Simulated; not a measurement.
Values are calculated unless marked as measured or tabulated.
Species: Eu I. Configuration: [Xe] 4f7 6s2.

Code: a radial shooting solver on a logarithmic mesh with Libxc functionals. Model: scalar-relativistic Kohn-Sham, PBEsol, spin-polarised, spherical densities, point nucleus; open shells are filled with parallel spins first (spin-orbit coupling, left out, can overturn this in heavy ions).

Energy parts (eV):
part                      energy
total                 -294987.97
kinetic                316031.94
electron-nucleus      -719205.19
Hartree                114677.91
exchange-correlation    -6492.63

Orbitals (lengths in bohr, moments of r in powers of bohr; r(90%) holds 90 % of the orbital's charge):
| orbital | occ. | eigenvalue (eV) | <r^2> | r(90%) | <1/r> | <r^4> |
|---|---|---|---|---|---|---|
| 1s up | 1 | -48349.76 | 0.0006795 | 0.0404 | 70.22 | 1.226e-06 |
| 1s down | 1 | -48349.76 | 0.0006795 | 0.0404 | 70.22 | 1.226e-06 |
| 2s up | 1 | -7938.848 | 0.01069 | 0.147 | 16.27 | 0.0001962 |
| 2s down | 1 | -7938.793 | 0.01069 | 0.147 | 16.27 | 0.0001962 |
| 2p up | 3 | -7073.727 | 0.008594 | 0.137 | 15.23 | 0.0001460 |
| 2p down | 3 | -7073.690 | 0.008594 | 0.137 | 15.23 | 0.0001460 |
| 3s up | 1 | -1746.721 | 0.07127 | 0.366 | 5.958 | 0.007667 |
| 3s down | 1 | -1744.395 | 0.07115 | 0.366 | 5.964 | 0.007640 |
| 3p up | 3 | -1477.532 | 0.07141 | 0.371 | 5.609 | 0.008030 |
| 3p down | 3 | -1475.220 | 0.07126 | 0.371 | 5.615 | 0.007995 |
| 3d up | 5 | -1117.318 | 0.06013 | 0.353 | 5.324 | 0.006447 |
| 3d down | 5 | -1115.533 | 0.05995 | 0.352 | 5.330 | 0.006406 |
| 4s up | 1 | -347.9603 | 0.3621 | 0.814 | 2.507 | 0.1908 |
| 4s down | 1 | -342.4309 | 0.3619 | 0.813 | 2.507 | 0.1907 |
| 4p up | 3 | -259.4373 | 0.4093 | 0.873 | 2.305 | 0.2509 |
| 4p down | 3 | -253.9226 | 0.4093 | 0.873 | 2.304 | 0.2512 |
| 4d up | 5 | -136.1692 | 0.4974 | 0.984 | 2.024 | 0.4042 |
| 4d down | 5 | -130.6820 | 0.4990 | 0.986 | 2.022 | 0.4087 |
| 5s up | 1 | -45.7244 | 2.123 | 1.98 | 0.9653 | 6.721 |
| 5s down | 1 | -42.5973 | 2.202 | 2.02 | 0.9449 | 7.279 |
| 5p up | 3 | -24.5722 | 2.978 | 2.38 | 0.8088 | 14.01 |
| 5p down | 3 | -22.2519 | 3.148 | 2.45 | 0.7844 | 15.85 |
| 4f up | 7 | -4.1294 | 1.247 | 1.66 | 1.422 | 5.632 |
| 6s up | 1 | -3.7393 | 20.01 | 6.20 | 0.2984 | 634.6 |
| 6s down | 1 | -3.4781 | 21.54 | 6.43 | 0.2868 | 735.0 |
| 5d up | 0 | -1.8128 | 12.90 | 5.37 | 0.4249 | 384.5 |
| 6p up | 0 | -1.2169 | 39.92 | 8.89 | 0.2113 | 2704 |
| 5d down | 0 | -1.1991 | 17.49 | 6.29 | 0.3718 | 733.9 |
| 6p down | 0 | -1.1343 | 43.09 | 9.24 | 0.2032 | 3154 |

The highest occupied level is 6s down at -3.478 eV. Summed over all electrons, <r^2> = 82.39 bohr^2, which gives a Langevin (diamagnetic) susceptibility term of -65.3 x 10^-6 cm^3/mol. The density falls to 0.001 e/bohr^3 at r = 5.26 bohr.

Time and hardware: the calculation behind this took 0.4 s on one thread (processor not recorded).
